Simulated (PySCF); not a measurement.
MAt for M along the sixth-period p block

PBE with double-zeta basis sets in PySCF, for the lowest determinant that a PBE0 search found; no spin–orbit coupling. De refers to high-spin ground-configuration atoms. A positive dipole means M(−)At(+).

| M | basis | state (unpaired electrons) | Re (Å) | ωe (cm⁻¹) | De (eV) | μ (D) |
| --- | --- | --- | --- | --- | --- | --- |
| Tl | def2-SVP | singlet (closed shell) | 2.964 | 123 | 3.47 | -3.99 |
| Pb | def2-SVP | doublet (π ↑) | 2.925 | 136 | 2.94 | -2.57 |
| Bi | def2-SVP | triplet (π ↑↑) | 2.902 | 144 | 2.31 | -1.71 |
| At | def2-SVP | singlet (closed shell) | 2.905 | 149 | 1.92 | n/a |

By what factor does the harmonic wavenumber vary along the series?

At PBE it runs from 123 cm⁻¹ (TlAt) to 149 cm⁻¹ (At2), a factor of 1.21.

The state changes along the series, so neighbouring rows are not always alike in their bonding.

These are scalar-relativistic numbers at best; spin–orbit coupling would shift them, the dissociation energy most. States were picked by a PBE0 search and need not be the measured ground states.
